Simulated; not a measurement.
Values are calculated unless marked as measured or tabulated.
Rb V, configuration [Ar] 3d10 4s1.75 4p3 4d0.25 (fractional occupations, a model configuration).

Code: a radial shooting solver on a logarithmic mesh with Libxc functionals. Model: Dirac Kohn-Sham, LDA (Slater exchange, Perdew-Zunger correlation), spin-unpolarised, spherical densities, finite nucleus; open shells fill j = l - 1/2 first; Fermi nuclear charge, rms radius 4.2036 fm.

Energy parts (hartree):
part                       energy
total                 -2972.88237
kinetic                3056.79448
electron-nucleus      -7118.60639
Hartree                1184.47275
exchange-correlation    -95.54322

Orbitals (lengths in bohr, moments of r in powers of bohr; <r^-3> diverges for s and p1/2):
\begin{tabular}{lrrrr}
orbital & occ. & eigenvalue (hartree) & <r^-3> & <r^4> \\ \hline
1s1/2 & 2 & -553.4158 & - & 0.00001239 \\
2s1/2 & 2 & -75.65132 & - & 0.002409 \\
2p1/2 & 2 & -68.86450 & - & 0.001636 \\
2p3/2 & 4 & -66.63409 & 1564 & 0.001785 \\
3s1/2 & 2 & -12.87183 & - & 0.1417 \\
3p1/2 & 2 & -10.43719 & - & 0.1564 \\
3p3/2 & 4 & -10.10033 & 238.6 & 0.1691 \\
3d3/2 & 4 & -5.81965 & 31.99 & 0.2253 \\
3d5/2 & 6 & -5.76217 & 30.82 & 0.2314 \\
4s1/2 & 1.75 & -2.91384 & - & 6.419 \\
4p1/2 & 2 & -2.28235 & - & 9.794 \\
4p3/2 & 1 & -2.23777 & 31.80 & 10.42 \\
4d3/2 & 0.25 & -1.31978 & 2.862 & 31.08 \\
4d5/2 & 0 & -1.31471 & 2.773 & 31.54 \\
5s1/2 & 0 & -1.11193 & - & 130.6 \\
5p1/2 & 0 & -0.91778 & - & 207.3 \\
5p3/2 & 0 & -0.90603 & 8.416 & 217.1 \\
\end{tabular}

The highest occupied level is 4d3/2 at -35.913 eV. The density falls to 0.001 e/bohr^3 at r = 3.10 bohr.

The run behind this took 0.15 s of wall time on one thread of Arm Neoverse N1. The host was shared, so the time is rough.
